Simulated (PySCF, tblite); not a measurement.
Isomers of C5H7N3Si. Calculated harmonic vibrations of the isolated species, GFN2-xTB (tblite), most abundant isotopes, no scaling. This tight-binding method is rough: wavenumbers can miss measured ones by several per cent, in bad cases by 10 to 20. Modes of hydrogen on silicon can be 10 to 20 % off. One conformer each.

Electronic energies: PBE0/pcSseg-1 single points on the GFN2-xTB geometries (PySCF, gas phase).

```tsv
SMILES	electronic energy, lowest = 0 (kcal/mol)
C#Cc1nnc([SiH3])n1C	15.3
C#Cc1nnc(C)n1[SiH3]	0.0
C#CCn1ncc([SiH3])n1	25.3
```

**Question.** How do GFN2-xTB zero-point energies change the relative energies?

**Answer.** 
```
             SMILES  ZPE (kcal/mol)  of it from modes above 1550 cm⁻¹  electronic (kcal/mol)  with ZPE, lowest = 0 (kcal/mol)  lowest mode (cm⁻¹)  rings
C#Cc1nnc(C)n1[SiH3]            67.5                              33.2                    0.0                              0.0                  52      1
C#Cc1nnc([SiH3])n1C            67.2                              30.7                   15.3                             15.0                  54      1
C#CCn1ncc([SiH3])n1            67.5                              30.8                   25.3                             25.4                  26      1
```

The zero-point energies span 0.3 kcal/mol, from `C#Cc1nnc([SiH3])n1C` to `C#CCn1ncc([SiH3])n1`. The order is unchanged.

**Question.** And how do the electronic energies of GFN2-xTB itself compare?

**Answer.** `C#Cc1nnc(C)n1[SiH3]` 0.0; `C#Cc1nnc([SiH3])n1C` 22.6; `C#CCn1ncc([SiH3])n1` 36.3 kcal/mol, lowest = 0. Against the energies above, taken from the same isomer `C#Cc1nnc(C)n1[SiH3]`, the largest difference is 11.0 kcal/mol.

Wall time of the runs with 16 atoms in the input, where recorded: PBE0/pcSseg-1 NMR shielding in PySCF (3 runs), 37 s to 2.3 min each. They ran on one thread of Arm Neoverse V1 (where recorded). The times give a sense of scale. Some hosts were shared with other jobs.
